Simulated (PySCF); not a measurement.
**From a computed spectrum to the compound**

A species of 7 atoms with charge 1 has these harmonic modes (PBE0, small Gaussian bases with core potentials, PySCF 2.14.0):

| cm⁻¹ | km/mol | symmetry |
| --- | --- | --- |
| 24 | 0.3 | a1 |
| 85 | 6.2 | b2 |
| 91 | 0.0 | a2 |
| 104 | 35.3 | b1 |
| 151 | 15.1 | a1 |
| 311 | 36.2 | a1 |
| 312 | 210.5 | b2 |
| 518 | 16.1 | b2 |
| 522 | 12.4 | a1 |
| 525 | 0.0 | a2 |
| 528 | 24.3 | b1 |
| 1027 | 113.1 | b2 |
| 1032 | 14.8 | a1 |
| 2003 | 3291.0 | b2 |
| 2049 | 1052.1 | a1 |

**Question.** Which species is it, and in which structure?

**Answer.** [La(NCS)2]+ (singlet):
```xyz
7

La    0.0000    0.0000   -1.1456
N     1.7817    0.0000    0.1691
C     2.6783    0.0000    0.9951
S     3.8330    0.0000    2.0410
N    -1.7817    0.0000    0.1691
C    -2.6783    0.0000    0.9951
S    -3.8330    0.0000    2.0410
```
Ideal gas at 298.15 K and 1 bar: S = 411.2 J/(mol K), Cp = 110.9 J/(mol K), H − H(0 K) = 24.3 kJ/mol (rigid rotor, harmonic modes, spin degeneracy alone; the modes under 60 cm⁻¹ make these uncertain). 
 The answer isn't unique; the calculation gave this one.

The PySCF run behind this (7 atoms in its input) took 2.4 min of wall time on 2 threads of Intel Xeon. The host was shared with other jobs.
